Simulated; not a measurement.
Reactions of `FCC(F)(CF)CF`.

Gas-phase electronic energies from the program, PBE0-D4/def2-TZVP geometries. CCSD(T)/CBS is the MP2 limit (def2-TZVPP, def2-QZVPP) plus CCSD(T) − MP2 in def2-TZVPP, frozen cores. This one scheme is used for every species. def2 core potentials past Kr. For Sn outer-core shells are correlated without core-valence functions, which leaves a few kJ/mol of doubt a bond. Each species was taken in one conformer, which may not be the lowest.

```csv
reaction,HF/CBS(def2) (kcal/mol),CCSD(T)/CBS(def2) (kcal/mol)
`FCC(F)(CF)CF` → `CC(F)C(F)(F)CF`,-12.4,-12.0
`FCC(F)(CF)CF` + `[NH2][AlH2]` → `FC[NH][AlH2]` + `FCC(F)CF`,1.6,4.5
`FCC(F)(CF)CF` + `[SiH3][SnH3]` → `FC[SiH2][SnH3]` + `FCC(F)CF`,0.9,1.1
`FCC(F)(CF)CF` + `C=C(O)S` → `C=C(O)SCF` + `FCC(F)CF`,3.2,2.5
`FCC(F)(CF)CF` + H₂ → `FCC(F)CF` + `CF`,-16.0,-9.0
```

Largest T1 diagnostic: 0.013, for `[SiH3][SnH3]`.

Wall times of runs on species here: PBE0-D4/def2-TZVP vibrational analysis (8 runs), 0.15 s to 2.7 min each. They ran on 2 to 4 threads of various AMD EPYC and Arm Neoverse processors (where recorded), plus one NVIDIA H100 GPU for one of the runs. Some shared hosts and GPUs; development build.
